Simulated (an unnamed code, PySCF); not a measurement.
This unnamed-code input computes the PBE/def2-TZVPD energy of AlH in its lowest triplet state, an excited state (the ground state is a closed-shell singlet):

Unnamed-code input:
```yaml
crystal:
  periodic: [false, false, false]
  atoms:
    - {symbol: Al, position_ang: [-0.00000000, -0.00000000, -0.11472573]}
    - {symbol: H, position_ang: [0.00000000, 0.00000000, 1.49143454]}
basis:
  gaussian:
    orbitals: def2-TZVPD
hamiltonian:
  xc: {name: PBE}
magnetization: {spin_polarized: true, initial_magnetization: 2}
output: {forces: true}
```

Problem. Write the same calculation for PySCF and say what it gives.

Solution. 
```python
from pyscf import gto, scf, dft

mol = gto.M(
    atom='''
    Al   -0.00000000   -0.00000000   -0.11472573
    H     0.00000000    0.00000000    1.49143454
    ''',
    basis='def2-tzvpd',
    charge=0,
    spin=2,
    symmetry='C2v',
    verbose=4,
)

mf = dft.UKS(mol, xc='pbe').density_fit(auxbasis='def2-universal-jkfit')
mf.grids.level = 3
mf.conv_tol = 1e-9
mf.max_cycle = 100
mf.max_memory = 1500
mf.kernel()
if not mf.converged:
    mf = mf.newton()
    mf.kernel(mf.make_rdm1())
mf.analyze()
```
It gives -242.77540 Eh, and the unnamed code -242.77538 Eh, a difference of 0.02 mEh, from the treatment of integrals and grids.
